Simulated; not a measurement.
Reactions of `BN[SiH](C)Cl`.

Computed with an electronic-structure code on PBE0-D4/def2-TZVP structures; ΔE is electronic, products minus reactants. CCSD(T)/CBS is the MP2 limit (def2-TZVPP, def2-QZVPP) plus CCSD(T) − MP2 in def2-TZVPP, frozen cores. This one scheme is used for every species. DFT in def2-TZVPP. B3LYP here is the variant with VWN-RPA as its local correlation; programs differ in this. def2 core potentials past Kr. For Sn outer-core shells are correlated without core-valence functions, which leaves a few kJ/mol of doubt a bond. Each species was taken in one conformer, which may not be the lowest.

```csv
reaction,PBE0-D4 (kJ/mol),B3LYP-D4 (kJ/mol),MP2/CBS(def2) (kJ/mol)
`BN[SiH](C)Cl` + `[CH3][Sn][CH3]` → `BN[SiH](C)C` + `[CH3][Sn][Cl]`,-63,-66,-57
`BN[SiH](C)Cl` + `CC(=O)O` → `BOC(C)=O` + `C[SiH](N)Cl`,32,27,28
`BN[SiH](C)Cl` + `B[SiH2][SiH3]` → `B[SiH](C)Cl` + `BN[SiH2][SiH3]`,36,33,35
`BN[SiH](C)Cl` + `NB(O)Cl` → `BOB(N)Cl` + `C[SiH](N)Cl`,18,13,16
`BN[SiH](C)Cl` + H₂O → `C[SiH](O)Cl` + `BN`,-51,-54,-47
`BN[SiH](C)Cl` + `C1N[SiH2]1` → `BN[SiH2]C` + `Cl[SiH]1CN1`,12,11,13
`BN[SiH](C)Cl` + CH₃SH → `BSC` + `C[SiH](N)Cl`,22,28,25
```

Question: Give the CCSD(T)/CBS values in the same order. (Estimate.)

Answer: the program gave: -59, 26, 35, 15, -48, 13, 27 kJ/mol.

Largest T1 diagnostic: 0.015, for `BOC(C)=O`.

Wall-clock times of runs on species here: PBE0-D4/def2-TZVP vibrational analysis (19 runs), 0.8 s to 3.8 min each. They ran on 2 to 4 threads of various AMD EPYC, Arm Neoverse and Intel Xeon processors (where recorded), plus one NVIDIA H100 GPU for one of the runs. Some shared hosts and GPUs; development build.
